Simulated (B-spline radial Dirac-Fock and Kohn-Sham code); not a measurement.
Elastic scattering of 973 eV electrons by neutral americium

Model: relativistic (Dirac) partial waves in the static field of the Dirac-Fock atom with Furness-McCarthy exchange, without polarisation or absorption potentials. Program: an atomic code on a B-spline grid.

The run's input, task.json:

```json
{"items": [{
  "Z": 95,
  "q": 0,
  "cfg": [[1, 0, 2], [2, 0, 2], [2, 1, 6], [3, 0, 2], [3, 1, 6], [3, 2, 10], [4, 0, 2], [4, 1, 6], [4, 2, 10], [4, 3, 14], [5, 0, 2], [5, 1, 6], [5, 2, 10], [5, 3, 7], [6, 0, 2], [6, 1, 6], [7, 0, 2]],
  "A": 243,
  "rrms": 5.9048,
  "do": "elastic",
  "energies": [[973.0, 0]],
  "theta": [0, 10, 20, 30, 40, 50, 60, 70, 80, 90, 100, 110, 120, 130, 140, 150, 160, 170, 180]
}]}
```

Launch: `python xray2_run.py task.json out`

| θ (°) | dσ/dΩ (a₀²/sr) | Sherman function |
| --- | --- | --- |
| 0 | 343 | 0.000 |
| 10 | 22.9 | 0.001 |
| 20 | 3.05 | -0.016 |
| 30 | 0.987 | -0.012 |
| 40 | 0.602 | 0.074 |
| 50 | 0.403 | 0.094 |
| 60 | 0.130 | -0.055 |
| 70 | 0.0833 | -0.303 |
| 80 | 0.248 | 0.007 |
| 90 | 0.270 | 0.122 |
| 100 | 0.0820 | 0.313 |
| 110 | 0.0202 | -0.698 |
| 120 | 0.228 | -0.205 |
| 130 | 0.381 | -0.122 |
| 140 | 0.215 | -0.111 |
| 150 | 0.0112 | -0.422 |
| 160 | 0.237 | 0.002 |
| 170 | 0.817 | -0.001 |
| 180 | 1.13 | 0.000 |

Q: What integrated cross sections go with this distribution?

A: The total elastic cross section is 13.9 a₀², the first transport cross section 2.85 a₀² and the second, weighted with (3/2) sin²θ, 3.06 a₀². The mean deflection is ⟨1 − cos θ⟩ = 0.205, and 8.7 % of the collisions scatter beyond 90°.

On this grid of angles the cross section has minima near 70°, 110°, 150°, from interference among the few low partial waves with large phase shifts.

Values without a named source are computed, but for edge energies of neutral atoms, which are taken from tables.
